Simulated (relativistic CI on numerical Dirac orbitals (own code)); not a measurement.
## Electric-dipole transitions in Rg¹⁰⁶⁺

Calculated at this level of theory: Dirac-Coulomb-Breit CI, orbitals from a KLI potential per configuration, model QED (radiative potential, 1s self-energy scaled to tabulated hydrogen-like ionisation energies up to Z = 110 and extrapolated), unscaled Slater integrals (own radial code, finite nucleus).

Configurations in the expansion (outside the closed core 1s2): 2s²2p, 2s2p², 2p³, 2s²3s, 2s²3p, 2s²3d, 2p²3s, 2p²3p, 2s2p3s, 2p²3d, 2s2p3p, 2s²4s, 2s²4p, 2s2p3d, 2s²4d, 2s²4f. Levels of other configurations are missing.

```
λ vac (nm)               Lower               Upper   A (s⁻¹)        gf  Branching (%)
   0.03686    2s²2p ²P°1/2 [1]    2s²3d ²D3/2 [26]  9.54e+15  7.77e-01           86.3
   0.03703     2s2p² ⁴P1/2 [2]  2s2p3d ⁴D°1/2 [35]  1.22e+16  5.03e-01           89.3
   0.03704     2s2p² ⁴P1/2 [2]  2s2p3d ²P°3/2 [34]  1.09e+16  8.97e-01           87.2
   0.03986    2s²2p ²P°3/2 [3]    2s²4d ²D5/2 [60]  2.86e+15  4.09e-01           75.1
   0.04037    2s²2p ²P°3/2 [3]   2s2p3p ²D5/2 [48]  3.63e+15  5.32e-01           98.2
   0.04045    2s²2p ²P°1/2 [1]   2s2p3p ⁴D3/2 [21]  3.80e+15  3.73e-01           99.1
   0.05294    2s²2p ²P°3/2 [3]    2s²3d ²D5/2 [36]  8.47e+15  2.13e+00           99.8
   0.05301     2s2p² ⁴P3/2 [4]  2s2p3d ⁴P°5/2 [39]  7.52e+15  1.90e+00           88.3
   0.05301     2s2p² ²D5/2 [5]  2s2p3d ²F°7/2 [40]  8.43e+15  2.84e+00           99.9
   0.05331      2p³ ²P°3/2 [8]    2p²3d ²D5/2 [43]  8.37e+15  2.14e+00           97.5
   0.05331     2s2p² ²P1/2 [7]  2s2p3d ²P°3/2 [42]  6.31e+15  1.08e+00           72.9
   0.05332     2s2p² ²D3/2 [6]  2s2p3d ²F°5/2 [41]  6.63e+15  1.70e+00           76.9
   0.10785     2s2p² ⁴P3/2 [4]     2p³ ⁴S°3/2 [12]  8.25e+14  5.75e-01           48.7
   0.10807     2s2p² ²D5/2 [5]     2p³ ²D°5/2 [13]  7.94e+14  8.34e-01           47.7
   0.10813    2s²2p ²P°3/2 [3]    2s2p² ²P3/2 [11]  1.69e+15  1.18e+00           98.4
   0.10860    2s²2p ²P°1/2 [1]     2s2p² ²P1/2 [7]  1.14e+15  4.03e-01           99.4
   0.10865     2s2p² ⁴P1/2 [2]      2p³ ²P°3/2 [8]  8.27e+14  5.86e-01          100.0
   0.10866    2s²2p ²P°1/2 [1]     2s2p² ²D3/2 [6]  1.11e+15  7.84e-01           99.9
   0.10899    2s2p² ²P3/2 [11]     2p³ ²P°3/2 [27]  1.68e+15  1.20e+00           65.9
   0.10952     2s2p² ²D3/2 [6]     2p³ ²D°5/2 [13]  8.44e+14  9.10e-01           50.7
   0.10969     2s2p² ²P1/2 [7]     2p³ ⁴S°3/2 [12]  6.83e+14  4.93e-01           40.3
   0.14697   2s²3p ²P°3/2 [25]    2s²4d ²D5/2 [60]  8.85e+14  1.72e+00           23.3
   0.14816    2s²3d ²D3/2 [26]   2s²4f ²F°5/2 [61]  1.78e+15  3.51e+00           87.6
   0.15836    2s²3d ²D5/2 [36]   2s²4f ²F°7/2 [65]  1.77e+15  5.32e+00           93.7
   0.36746  2s2p3s ⁴P°3/2 [18]   2s2p3p ²D5/2 [29]  1.37e+14  1.66e+00           73.8
   0.36750    2s²3s ²S1/2 [15]   2s²3p ²P°3/2 [25]  1.37e+14  1.11e+00           62.0
   0.36773  2s2p3s ⁴P°1/2 [17]   2s2p3p ⁴P3/2 [28]  1.22e+14  9.91e-01           21.2
   0.36957  2s2p3s ⁴P°5/2 [46]   2s2p3p ⁴D7/2 [67]  1.35e+14  2.21e+00           73.4
   0.37071    2p²3s ⁴P1/2 [23]   2p²3p ²P°3/2 [37]  1.31e+14  1.08e+00            9.6
   0.37278   2s2p3p ⁴D3/2 [21]  2s2p3d ²F°5/2 [33]  9.47e+13  1.18e+00            5.6
```

Terms are leading LS components. Brackets give the number of a level in order of energy, since labels repeat. The list gives strong lines, with weight on those to low levels, without lines whose two gauges differ by over a factor of 2.5, among the lowest 70 of 132 levels, so that lines to higher ones, which can be the strongest, are missing. Levels whose partners in the same complex of configurations lie outside the list can be far off, and so can their lines. Rates are taken at the computed energies, electric ones in the length gauge.

At this charge energies of transitions that change n are usually good to better than 1 %, and those within a shell (Δn = 0) to a few per cent.

(1) From the table, what is the radiative lifetime of 2s²4d ²D5/2?

Results:

(1) The listed rates from this level add up to about 3.74e+15 s⁻¹, 98 % of its decay; with all channels τ = 2.63e-16 s.

LS names give the leading component of a level, which can be under half, so a name can repeat, a term be missing and a line seem to break the LS rules.

Time and hardware: the calculation behind this took 0.41 s of wall time on one thread (processor not recorded).
